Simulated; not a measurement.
Reactions of C4H6F2 (`CC(F)=CCF`).

Gas-phase electronic energies from the program, PBE0-D4/def2-TZVP geometries. CCSD(T)/CBS is the MP2 limit (def2-TZVPP, def2-QZVPP) plus CCSD(T) − MP2 in def2-TZVPP, frozen cores. This one scheme is used for every species. Double bonds are as drawn, so ΔE can hold a change between cis and trans. Functionals use def2-TZVPP. For Ga outer-core shells are correlated without core-valence functions, which leaves a few kJ/mol of doubt a bond. Scalar relativity is left out up to krypton. Each species was taken in one conformer, which may not be the lowest.

| reaction | CCSD(T)/CBS(def2) (kJ/mol) |
| --- | --- |
| `C/C(F)=C/CF` + `N[Si](O)(O)O` → `CO[Si](N)(O)O` + `F/C=C\CF` | 84 |
| `C/C(F)=C/CF` + `CCN` → `CCNCF` + `C=C(C)F` | -5 |
| `C/C(F)=C/CF` + `C[NH][Ga]([Cl])[Cl]` → `C[N](C)[Ga]([Cl])[Cl]` + `F/C=C\CF` | 51 |
| `C/C(F)=C/CF` + NH₃ → `C/C(F)=C/N` + fluoromethane | 34 |
| `C/C(F)=C/CF` + H–F → `C/C(F)=C\F` + fluoromethane | ? |

Question: Fill in the missing values. (Best estimate.)

Answer: The calculation gave: `C/C(F)=C/CF` + H–F → `C/C(F)=C\F` + fluoromethane: +79.4 kJ/mol.

Largest T1 diagnostic: 0.012, for `C[N](C)[Ga]([Cl])[Cl]`.

Wall times of runs on species here: PBE0-D4/def2-TZVP vibrational analysis (12 runs), 1.2 s to 3.1 min each. They ran on 2 to 4 threads of various AMD EPYC and Arm Neoverse processors (where recorded). Some shared hosts; development build.
